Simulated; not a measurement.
Correlation energies from several functionals, in hartree. Species: Cd2+ [Kr] 4d10; N4+ [He] 2s1; Ra [Rn] 7s2; Og [Rn] 5f14 6d10 7s2 7p6. Method: non-relativistic Kohn-Sham, exchange-only PBE, spin-polarised, spherical densities, point nucleus; computed with a radial shooting solver on a logarithmic mesh with Libxc functionals. Every spin shell is full or empty, so the densities are truly spherical. Functionals are evaluated on that one density, not self-consistently.

| functional | Cd2+ | N4+ | Ra | Og |
|---|---|---|---|---|
| PW92 | -4.4705 | -0.21461 | -9.1799 | -12.883 |
| Wigner | -2.4773 | -0.11385 | -4.7317 | -6.4035 |
| Chachiyo | -4.4116 | -0.21098 | -9.0826 | -12.758 |
| PBEsol | -2.8137 | -0.073701 | -6.0684 | -8.7193 |
| PW91 | -2.6896 | -0.069467 | -5.8165 | -8.3862 |
| AM05 | -4.1645 | -0.18783 | -8.6594 | -12.232 |
| OP (B88) | -2.3080 | -0.078154 | -4.6585 | -6.4952 |
| SCAN | -2.4740 | -0.055974 | -5.4656 | -7.9046 |

Timing: 4 timed runs behind this took 0.12 to 0.54 s of wall time each, on one thread (processor not recorded).
